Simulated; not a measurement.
`O[SiH2]CS` → `[CH2][SiH2]O`• + `[SH]`•  (homolysis of the C–S bond)

Calculated with an electronic-structure code (gas phase, PBE0-D4/def2-TZVP geometries, no zero-point term in ΔE). CCSD(T)/CBS is the MP2 limit (def2-TZVPP, def2-QZVPP) plus CCSD(T) − MP2 in def2-TZVPP, frozen cores. This one scheme is used for every species. Functionals use def2-TZVPP. Open shells (•) are unrestricted, without spin–orbit coupling. One conformer a species, not always the lowest.

```csv
level,ΔE (kJ/mol)
revPBE,296.8
HF/def2-QZVPP,176.0
```

Task: What does CCSD(T)/CBS give? (An estimate is asked.)

Result: Computed: +325.8 kJ/mol. The listed levels differ from it by -29.0, -149.8 kJ/mol.

Largest T1 diagnostic among the species: 0.012.

From r2SCAN to r2SCAN0 (25 % exact exchange), in def2-TZVPP and without D4, ΔE moves by −6.4 kJ/mol: exact exchange takes away binding that semilocal exchange gives to molecules. In def2-TZVPP, CCSD(T) changes the Hartree–Fock value by +135.0 kJ/mol (the triples alone add +15.2 kJ/mol) and MP2 changes it by +158.5 kJ/mol; breaking electron pairs costs correlation energy, which Hartree–Fock lacks. At CCSD(T), def2-SVP lies −28.0 kJ/mol from the extrapolated value and def2-TZVPP −14.1 kJ/mol: correlation converges slowly with the basis, and small sets miss more of it in the bonded molecule than in its fragments.

CCSD(T)/CBS has its own doubt, a few kJ/mol and more with outer-core shells, so smaller differences from it don't rank the levels.

Wall times of runs on species here (2 to 10 atoms): PBE0-D4/def2-TZVPP single point (3 runs), 1 to 3.6 s each; CCSD(T)/def2-QZVPP single point, 5.5 s; PBE0-D4/def2-TZVP relaxation (3 runs), 1.9 to 37 s each; CCSD(T)/def2-TZVPP single point (3 runs), 1.4 to 94 s each. They ran on 2 threads of AMD EPYC 7B13 or AMD EPYC 7R13 (where recorded). Some hosts were shared, and the program was a development build.
